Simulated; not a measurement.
This geometry of CH3AlFN (7 atoms, charge 0, multiplicity 1) is a first-order saddle point.

Method: RKS PBE0/def2-SVP.

```xyz
7
Properties=species:S:1:pos:R:3
N -0.994 1.334 0.663
C 0.137 0.811 0.372
Al 0.486 -0.975 -0.422
F 0.515 -1.091 -2.085
H -1.776 0.713 0.421
H 1.004 1.459 0.622
H 0.689 -2.319 0.384
```

(1) Which two structures does it join? (They come from a converged band through this point; their orientation in space is the band's.)

(2) How far does it lie above each of them?

Results:

(1) No bond is made or broken. The dihedral N1–C2–Al3–F4 goes from 0 to -180°.

Initial state:

```xyz
7
Properties=species:S:1:pos:R:3
N -0.897 1.451 0.296
C 0.094 0.704 0.604
Al 0.501 -0.997 -0.317
F -0.598 -1.329 -1.529
H -1.434 1.042 -0.481
H 0.721 1.081 1.438
H 1.675 -2.019 -0.057
```

Final state:

```xyz
7
Properties=species:S:1:pos:R:3
N -0.897 1.462 0.278
C 0.077 0.698 0.603
Al 0.435 -0.986 -0.359
F 1.693 -1.992 0.061
H -1.425 1.073 -0.517
H 0.690 1.056 1.453
H -0.512 -1.380 -1.564
```

(2) 13.8 kJ/mol above the first and 13.8 kJ/mol above the second. This is the barrier of this one path; another mechanism may lie lower.

Run time: 110 s on 1 thread of Intel(R) Xeon(R) Platinum 8375C CPU @ 2.90GHz (Ice Lake), on a shared host, peak memory 0.15 GiB.
